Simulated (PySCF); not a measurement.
Geometry (Å), atoms numbered from 1 in this order:
```xyz
16

Ni    0.171   -0.056   -0.504
C     1.688   -0.050    0.863
C     0.818   -1.138    1.205
C    -0.454   -0.587    1.453
C    -0.358    0.845    1.336
C     0.975    1.180    1.025
H     2.741   -0.142    0.603
H     1.088   -2.192    1.215
H    -1.358   -1.139    1.707
H    -1.179    1.545    1.489
H     1.378    2.180    0.877
H     1.004   -0.249   -1.681
P    -1.277   -0.053   -1.979
H    -1.184    0.891   -3.038
H    -2.664    0.135   -1.705
H    -1.423   -1.205   -2.800
```

Geometry: PBE0-D3(BJ)/def2-SVP; GIAO shifts from PySCF 2.14, gas phase, non-relativistic, averaged over equivalent atoms.

At PBE/pcSseg-1 (pcSseg-2 on Ni) (227 basis functions, 100 s wall time on 1 thread of an AMD EPYC 9B45, shared host):
```tsv
atoms	δ (ppm)
C2/C3/C4/C5/C6	90.3
H7/H8/H9/H10/H11	5.10
H14/H15/H16	4.57
H12	-10.77
P13	-155.4
```

Scale: TMS for ¹³C (σ = 180.03 ppm) and ¹H (σ = 31.20 ppm); H3PO4 for ³¹P (σ = 295.64 ppm) (reference shieldings calculated alike).

What do these become at PBE0/pcSseg-1 (pcSseg-2 on Ni)?

Results:


```tsv
atoms	δ at PBE0/pcSseg-1 (pcSseg-2 on Ni)	change
C2/C3/C4/C5/C6	91.7	+1.4
H7/H8/H9/H10/H11	5.14	+0.04
H14/H15/H16	4.04	-0.53
H12	-15.13	-4.36
P13	-143.4	+12.0
```

Scale: ¹³C (σref 184.41) and ¹H (σref 31.27) against TMS; ³¹P (σref 310.13) vs H3PO4 (reference shieldings calculated alike).

The largest change is at P13 (phosphorus bonded to Ni, 3 H). Cost: 227 basis functions, 41 s wall time on 1 thread of an AMD EPYC 9B45, shared host.

Experimental scales use liquid or dissolved standards, which lie at an offset from isolated H3PO4.
